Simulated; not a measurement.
Values are calculated unless marked as measured or tabulated.
Ti4+, 18 electrons, occupied as [Ne] 3s1 3p6 3d1 (not the ground configuration). Level of theory: scalar-relativistic Kohn-Sham, BLYP, spin-polarised, spherical densities, point nucleus; open shells are filled with parallel spins first (a radial shooting solver on a logarithmic mesh with Libxc functionals).

Local quantities along the radius. ELF = 1/(1 + alpha^2) is the electron localisation function; alpha = (tau - tau_W)/tau_unif compares the Pauli kinetic energy density with that of the uniform gas (summed over spins); -r V(r) is the screened charge that the Kohn-Sham potential of spin up presents (atomic units); s = |grad rho|/(2 (3 pi^2)^(1/3) rho^(4/3)) is the reduced gradient. tau is taken from the large components.

r (bohr),ELF,alpha,-r V(r),s
0.004668,1.000,0.01593,21.71,0.4371
0.005934,1.000,0.01701,21.61,0.4353
0.007543,1.000,0.01860,21.50,0.4377
0.009589,1.000,0.02094,21.35,0.4445
0.01209,0.999,0.02429,21.17,0.4558
0.01537,0.999,0.02957,20.93,0.4734
0.01954,0.999,0.03804,20.64,0.4983
0.02484,0.997,0.05245,20.28,0.5327
0.03158,0.994,0.07877,19.83,0.5793
0.03983,0.984,0.1287,19.32,0.6381
0.05063,0.946,0.2390,18.69,0.7120
0.06437,0.807,0.4894,17.95,0.7824
0.08183,0.499,1.001,17.09,0.7881
0.1032,0.289,1.570,16.14,0.6393
0.1312,0.319,1.460,15.07,0.3945
0.1668,0.563,0.8807,13.95,0.3000
0.212,0.777,0.5354,12.74,0.3731
0.2695,0.841,0.4348,11.49,0.5356
0.3399,0.760,0.5618,10.31,0.7594
0.4321,0.339,1.397,9.127,0.9500
0.5493,0.134,2.546,8.001,0.5911
0.6983,0.434,1.142,7.129,0.2575
0.8806,0.766,0.5526,6.316,0.4153
1.119,0.796,0.5067,5.579,0.7245
1.423,0.653,0.7289,5.043,1.221
1.809,0.300,1.529,4.695,2.185
2.3,0.044,4.648,4.535,4.346
2.9,0.003,18.36,4.444,9.690
3.687,0.000,97.36,4.205,26.39

On this mesh the ELF has minima near r = 0.12, 0.55 bohr, which separate the shells, and maxima near 0.27 (0.84), 0.99 (0.80).

Run time: the run behind this took 0.2 s (wall time) on one thread of Arm Neoverse N1. The host was shared with other jobs, which can slow a run.
